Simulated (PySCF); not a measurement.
# Molecular orbitals of AtSe

BP86 at R = 2.571 Å; basis At cc-pVDZ-PP with ECP60, Se cc-pVDZ-PP with ECP10; scalar-relativistic core potentials; PySCF 2.14. State: ²Π (doublet), unpaired electrons π ↑. Only the outer orbitals are listed, counted within each symmetry, core potentials removing the inner ones.

```csv
spin,orbital,occ.,ε (eV),on At (%),main shells (%)
α,7σ,1,-20.37,85,"84 At s, 13 Se s"
α,8σ,1,-17.17,17,"82 Se s, 14 At s"
α,9σ,1,-9.16,52,"50 At p, 44 Se p"
α,5π,1,-7.92,57,"57 At p, 42 Se p"
α,5π,1,-7.40,72,"71 At p, 28 Se p"
α,6π,1,-6.19,43,"57 Se p, 43 At p"
α,6π,1,-5.46,29,"71 Se p, 28 At p"
α,10σ,0,-3.76,48,"51 Se p, 46 At p"
α,11σ,0,6.17,77,"50 At s, 26 At d, 10 Se p"
α,12σ,0,6.62,80,"49 At p, 23 At s, 15 Se d"
β,7σ,1,-20.22,87,"86 At s, 10 Se s"
β,8σ,1,-16.64,16,"84 Se s, 12 At s"
β,9σ,1,-8.98,53,"52 At p, 42 Se p"
β,5π,1,-7.41,77,"76 At p, 23 Se p"
β,5π,1,-7.30,75,"75 At p, 24 Se p"
β,6π,1,-5.25,26,"74 Se p, 25 At p"
β,6π,0,-5.26,24,"76 Se p, 23 At p"
β,10σ,0,-3.54,46,"53 Se p, 43 At p"
β,11σ,0,6.33,80,"55 At s, 24 At d, 10 Se p"
```

**Question.** Which are the highest filled and the lowest empty level, where do they sit, and how wide is the gap?

**Answer.** Highest filled β 6π at -5.25 eV (in %: 74 Se p, 25 At p); lowest empty β 6π at -5.26 eV (in %: 76 Se p, 23 At p); the gap at BP86 is -0.01 eV. Both belong to one degenerate shell, split only by its one-sided filling, so this is no excitation gap.

```
bond order (Mayer)                               : 1.39
⟨S²⟩                                             : 0.751
charge on At (Mulliken, basis-dependent)         : 0.11
charge on At (Löwdin, basis-dependent)           : 0.14
dipole moment (positive dipole means At(−)Se(+)) : -1.24 D
```

These are scalar-relativistic numbers at best; spin–orbit coupling would shift them, the dissociation energy most. The state was picked by a PBE0 search and need not be the measured ground state.
